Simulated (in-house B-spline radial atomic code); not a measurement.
Spin-orbit splittings of orbital energies (j = l + 1/2 less j = l - 1/2) and ratios of mean radii (lower j over upper j) along the 35-electron series, configuration [Ar] 3d10 4s2 4p5. Computed with a B-spline radial code for spherical atoms: Dirac-Hartree-Fock, average of the configuration, finite nuclei.

For ions that NIST doesn't list, the configuration is carried over from the isoelectronic series.

| ion | Z | splitting of 3p (eV) | radius ratio of 3p | splitting of 4p (eV) | radius ratio of 4p | splitting of 2p (eV) | radius ratio of 2p |
| --- | --- | --- | --- | --- | --- | --- | --- |
| Db70+ | 105 | 1891.78 | 0.84478 | 651 | 0.88904 | 7597.86 | 0.74845 |
| Sg71+ | 106 | 1995.38 | 0.84077 | 687.78 | 0.8861 | 7998.45 | 0.74219 |
| Bh72+ | 107 | 2104.38 | 0.83666 | 726.48 | 0.88308 | 8419.58 | 0.73579 |
| Hs73+ | 108 | 2219.13 | 0.83244 | 767.24 | 0.87998 | 8862.55 | 0.72924 |
| Mt74+ | 109 | ? | ? | ? | ? | ? | ? |
| Ds75+ | 110 | ? | ? | ? | ? | ? | ? |
| Rg76+ | 111 | ? | ? | ? | ? | ? | ? |
| Cn77+ | 112 | 2741.88 | 0.81442 | 952.95 | 0.8667 | 10877.7 | 0.7015 |
| Fl79+ | 114 | 3047.34 | 0.80466 | 1061.43 | 0.85947 | 12054.2 | 0.68662 |
| Mc80+ | 115 | 3212.81 | 0.79957 | 1120.16 | 0.85569 | 12691.3 | 0.67889 |
| Lv81+ | 116 | 3387.32 | 0.79434 | 1182.07 | 0.8518 | 13363.4 | 0.67099 |
| Ts82+ | 117 | 3571.66 | 0.78895 | 1247.44 | 0.84779 | 14073.6 | 0.66288 |
| Og83+ | 118 | 3766.4 | 0.78341 | 1316.45 | 0.84365 | 14824.1 | 0.65456 |

Fill in the row of Mt74+.

splitting of 3p (eV): 2339.79; radius ratio of 3p: 0.82811; splitting of 4p (eV): 810.1; radius ratio of 4p: 0.8768; splitting of 2p (eV): 9328.08; radius ratio of 2p: 0.72255.

Fill in the row of Ds75+.

splitting of 3p (eV): 2466.87; radius ratio of 3p: 0.82367; splitting of 4p (eV): 855.25; radius ratio of 4p: 0.87353; splitting of 2p (eV): 9818.1; radius ratio of 2p: 0.7157.

Fill in the row of Rg76+.

splitting of 3p (eV): 2600.81; radius ratio of 3p: 0.81911; splitting of 4p (eV): 902.84; radius ratio of 4p: 0.87016; splitting of 2p (eV): 10334.3; radius ratio of 2p: 0.70868.

With what power of Z does the column «splitting of 4p (eV)» change over this range?

A fit of the logarithm of its size against log Z from Z = 105 to 118 has slope 6.03. An unscreened hydrogenic electron would give 4 at low Z; screening makes the apparent power larger near the neutral end, and relativity raises it again at high Z.

Timing: 13 timed runs behind this took 0.43 to 0.73 s of wall time each (median 0.56 s), on one thread (processor not recorded).
